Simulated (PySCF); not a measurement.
An unknown gives this computed stick spectrum. Computed with TDDFT wB97X-D/def2-SVPD, vertical, gas phase, core orbitals frozen in the response in PySCF 2.14.0, density-fitted response routines. Geometries: PBE0-D3(BJ)/def2-SVP, one conformer each.

```tsv
state	λ (nm)	f
S1	158.7	0.083
S2	153.0	0.020
S3	151.4	0.072
S4	147.1	0.011
S5	143.8	0.025
S6	141.5	0.021
S7	139.7	0.031
S8	136.0	0.0052
S9	135.6	0.018
S10	134.3	0.0048
```

Question: Which candidate is it?
A. `O=CO[SiH](O)O`
B. `C=CC(=O)F`
C. `[H]B([H])([H])<-O(CC)CC`

Answer: C. Its S1, at 7.81 eV, is the highest among the candidates; the nearest of the others has S1 at 5.91 eV. S1 is HOMO→LUMO (51%), HOMO→LUMO+2 (21%), HOMO→LUMO+4 (14%). Löwdin shares by element: HOMO hydrogen 36% or more, boron 36%, oxygen 17%; LUMO carbon 28% or more, hydrogen 9% or more, boron 9% (atoms not listed hold the other 54%). At the same level the other candidates give, for their lowest levels:
- `O=CO[SiH](O)O`: 210 nm (f 0.001); 158 nm (f 0.002); 151 nm (f 0.125); 145 nm (f 0.011); 141 nm (f 0.080); T1 5.42 eV; HOMO -10.87, LUMO 1.14 eV
- `C=CC(=O)F`: 236 nm (f 0.000); 193 nm (f 0.302); 166 nm (f 0.001); 151 nm (f 0.001); 148 nm (f 0.052); HOMO -10.78, LUMO -0.33 eV
Triplets come from the Tamm–Dancoff approximation.

Time and hardware: 3 timed runs behind this (TDDFT wB97X-D/def2-SVPD; inputs of 8 to 19 atoms) took 10 s to 3.5 min of wall time each, on one thread of AMD EPYC or Arm Neoverse V2 (where recorded). Some hosts were shared, so the times are rough.
